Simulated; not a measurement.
One change: `C[Si](Cl)(Cl)[GeH3]` becomes `C[Si](O)(Cl)Cl`.

PBE0-D4/def2-TZVP geometries, multiplicity 1. Each molecule was computed in one conformer, which needn't be the lowest.

Scalar relativity is left out up to krypton.

```json
{"property": "LUMO energy (PBE/def2-TZVPP) / eV", "`C[Si](Cl)(Cl)[GeH3]`": "-0.92"}
{"property": "HOMO energy (B3LYP/def2-TZVPP) / eV", "`C[Si](Cl)(Cl)[GeH3]`": "-7.81"}
{"property": "HOMO–LUMO gap (ωB97M-V/def2-TZVPP) / eV", "`C[Si](Cl)(Cl)[GeH3]`": "11.83"}
{"property": "LUMO energy (B3LYP/def2-TZVPP) / eV", "`C[Si](Cl)(Cl)[GeH3]`": "-0.24"}
{"property": "LUMO energy (ωB97M-V/def2-TZVPP) / eV", "`C[Si](Cl)(Cl)[GeH3]`": "1.80"}
{"property": "size of the dipole moment (ωB97M-V/def2-TZVPP) / D", "`C[Si](Cl)(Cl)[GeH3]`": "1.90"}
```

Task: What does the change do to each property? (Estimate.)

Result: The calculation gave: 
```json
{"property": "LUMO energy (PBE/def2-TZVPP) / eV", "`C[Si](O)(Cl)Cl`": "-0.30", "shift": "0.62"}
{"property": "HOMO energy (B3LYP/def2-TZVPP) / eV", "`C[Si](O)(Cl)Cl`": "-8.69", "shift": "-0.88"}
{"property": "HOMO–LUMO gap (ωB97M-V/def2-TZVPP) / eV", "`C[Si](O)(Cl)Cl`": "13.38", "shift": "1.55"}
{"property": "LUMO energy (B3LYP/def2-TZVPP) / eV", "`C[Si](O)(Cl)Cl`": "0.26", "shift": "0.50"}
{"property": "LUMO energy (ωB97M-V/def2-TZVPP) / eV", "`C[Si](O)(Cl)Cl`": "2.13", "shift": "0.33"}
{"property": "size of the dipole moment (ωB97M-V/def2-TZVPP) / D", "`C[Si](O)(Cl)Cl`": "1.00", "shift": "-0.90"}
```

With PBE0 the HOMO falls by 0.97 eV and the LUMO rises by 0.67 eV, so the gap widens by about 1.64 eV. PBE moves the HOMO by -0.66 eV and ωB97M-V by -1.21 eV. The zero-point energy changes by -24.1 kJ/mol with -6 modes. Dipoles are sizes alone; their direction can turn.

Positive LUMOs are unbound, so they and the gaps depend on the basis.

B3LYP here is the variant with VWN-RPA as its local correlation; programs differ in this.

Wall-clock times of runs on species here (9 to 11 atoms): PBE0-D4/def2-TZVPP single point (2 runs), 3.4 to 6.5 s each; B97M-V/def2-TZVPP single point (2 runs), 9.5 to 15 s each; wB97M-V/def2-TZVPP single point (2 runs), 14 to 21 s each; PBE0-D4/def2-TZVP relaxation (2 runs), 28 to 41 s each; PBE0-D4/def2-TZVP vibrational analysis (2 runs), 2.1 to 4.3 min each. They ran on 4 threads of Arm Neoverse V1 or Arm Neoverse V2. The hosts were shared with other jobs. The program was a development build.
